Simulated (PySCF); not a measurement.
Al(F)(Cl)2(OH2) (AlCl₂FH₂O), SMILES O.[F][Al]([Cl])[Cl] (of its parts, which are bonded in the computed structure), neutral, multiplicity 1.

Coordinates come from a B3LYP-D3(BJ)/def2-SVP optimisation. The structure was generated by enumeration; whether it is a known compound was not checked.

These are B3LYP-D3(BJ)/def2-SVP run with PySCF values and carry that method's errors.

Frequencies are harmonic and unscaled.

| mode | ν (cm⁻¹) | IR (km/mol) | moving atoms (share of kinetic energy) |
|---|---|---|---|
| 1 | 119 | 1.1 | Cl 33 %, O 33 %, F 19 %, H 13 % |
| 2 | 133 | 8.1 | O 44 %, Cl 29 %, F 12 %, H 12 % |
| 3 | 159 | 7.8 | Cl 44 %, Al 21 %, F 17 %, H 10 %, O 9 % |
| 4 | 200 | 18.8 | F 41 %, Cl 31 %, H 18 %, Al 9 % |
| 5 | 228 | 62.7 | Al 24 %, F 23 %, O 19 %, Cl 17 %, H 17 % |
| 6 | 249 | 71.8 | H 73 %, F 16 % |
| 7 | 413 | 9.5 | Cl 58 %, O 15 %, F 11 %, Al 8 % |
| 8 | 471 | 85.1 | Al 49 %, O 34 %, Cl 11 % |
| 9 | 504 | 229.1 | H 56 %, O 22 %, Cl 12 %, Al 9 % |
| 10 | 608 | 179.0 | Al 43 %, H 28 %, Cl 17 % |
| 11 | 681 | 113.4 | H 62 %, Al 18 %, O 10 % |
| 12 | 864 | 141.1 | Al 48 %, F 47 % |
| 13 | 1590 | 108.1 | H 93 % |
| 14 | 3725 | 88.4 | H 96 % |
| 15 | 3814 | 199.5 | H 93 % |
